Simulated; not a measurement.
A nudged elastic band was laid between two geometries of CH₇PSeSi (11 atoms, charge 0, multiplicity 1).

Theory: RKS PBE-D4/def2-mTZVP.

| Quantity | Value |
| --- | --- |
| movable images | 7 |
| climbing image | yes |
| spring | 5.0 eV/Å² |
| optimiser | quadratic models (default) |
| start path | IDPP |
| force threshold | 0.05 eV/Å |
| iteration limit | 60 |
| end points | relaxed |

First end point:

```xyz
11
Properties=species:S:1:pos:R:3
C 0.320 2.077 0.330
Se -0.223 0.733 1.684
Si -0.818 -0.902 0.193
P 0.991 -1.558 -1.033
H 1.111 1.678 -0.313
H -0.546 2.380 -0.267
H 0.703 2.940 0.886
H -1.435 -1.987 1.019
H -1.831 -0.384 -0.786
H 0.289 -2.626 -1.693
H 1.505 -2.409 0.001
```

Last end point:

```xyz
11
Properties=species:S:1:pos:R:3
C 0.420 1.843 0.089
Se -0.178 0.748 1.629
Si -1.007 -1.010 0.404
P 0.447 -2.159 -0.920
H 1.214 1.326 -0.461
H -0.422 2.070 -0.574
H 0.816 2.775 0.506
H -1.565 -1.959 1.417
H -2.109 -0.554 -0.506
H 0.929 -0.990 -1.602
H 1.517 -2.146 0.038
```

**Question.** Which bonds break or form, and what moves?

**Answer.** No bond is made or broken. The height of P4 over the plane of its neighbours goes from -0.87 to 0.86 Å.

**Question.** What energy profile does the band end with?

**Answer.** The forces met the threshold. The highest image is number 4 of 0 to 8, 0.93 eV above the first end and 0.95 eV above the last; the last end lies 0.02 eV below the first. A vibrational analysis at the climbing image gives one clearly imaginary mode, 657i cm⁻¹: a first-order saddle point.

| image | path coordinate (Å) | energy (eV) | height of P4 over the plane of its neighbours (Å) |
| --- | --- | --- | --- |
| 0 | 0.00 | 0.00 | -0.87 |
| 1 | 0.46 | 0.01 | -0.85 |
| 2 | 0.92 | 0.06 | -0.80 |
| 3 | 1.38 | 0.40 | -0.51 |
| 4 | 1.84 | 0.93 | 0.00 |
| 5 | 2.30 | 0.38 | 0.51 |
| 6 | 2.77 | 0.04 | 0.80 |
| 7 | 3.23 | -0.01 | 0.85 |
| 8 | 3.69 | -0.02 | 0.86 |

**Question.** What is the geometry of the highest image?

**Answer.** 
```xyz
11
Properties=species:S:1:pos:R:3
C 0.479 1.951 0.077
Se -0.353 1.052 1.631
Si -1.033 -0.838 0.527
P 0.542 -1.859 -0.604
H 1.113 1.233 -0.457
H -0.292 2.354 -0.588
H 1.093 2.767 0.475
H -1.650 -1.670 1.605
H -2.013 -0.590 -0.579
H 0.454 -2.055 -1.995
H 1.726 -2.401 -0.070
```

**Question.** What are the harmonic wavenumbers there?

**Answer.** 657i, 80, 110, 124, 162, 256, 354, 412, 495, 537, 575, 705, 780, 866, 906, 917, 1007, 1286, 1438, 1451, 2142, 2163, 2462, 2507, 2988, 3081, 3095 cm⁻¹.

Time of the run: 2.9 min on 2 threads of Arm Neoverse V1 (shared host), peak memory 0.18 GiB.
